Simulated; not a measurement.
Gas-phase electronic energies from the program, PBE0-D4/def2-TZVP geometries. CBS: MP2 limit from def2 TZ/QZ plus the TZ coupled-cluster correction, frozen cores. Functionals use def2-TZVPP. Elements past krypton have def2 core potentials. For Ge, In outer-core shells are correlated without core-valence functions, which leaves a few kJ/mol of doubt a bond. Scalar relativity is left out up to krypton. One conformer a species, not always the lowest.

`[SiH3][C](=S)[GeH3]` + `C[O][InH][CH3]` → `[CH3][InH][O][SiH3]` + `C[C](=S)[GeH3]`  (redistribution)

CCSD(T)/CBS gives -195.6 kJ/mol.

Problem. Another level gave -194.9 kJ/mol. Which?
A. HF/def2-TZVPP
B. PBE/def2-TZVPP
C. PBE0-D4/def2-TZVPP
D. r2SCAN-D4/def2-TZVPP

Solution. D. r2SCAN-D4 -194.9, PBE0-D4 -188.9, HF/def2-TZVPP -211.9, PBE -178.8 kJ/mol.

Largest T1 diagnostic among the species: 0.015.

In def2-TZVPP, CCSD(T) changes the Hartree–Fock value by +18.4 kJ/mol (the triples alone add +3.4 kJ/mol) and MP2 changes it by +9.6 kJ/mol. From PBE to PBE0 (25 % exact exchange), in def2-TZVPP and without D4, ΔE moves by −10.7 kJ/mol.

CCSD(T)/CBS has its own doubt, a few kJ/mol and more with outer-core shells, so smaller differences from it don't rank the levels.

Wall-clock times of runs on species here: CCSD(T)/def2-TZVPP single point (4 runs), 3.2 s to 3.1 min each. They ran on 2 to 4 threads of various AMD EPYC and Arm Neoverse processors, plus one NVIDIA H100 GPU for one of the runs. Shared hosts and GPUs; development build.
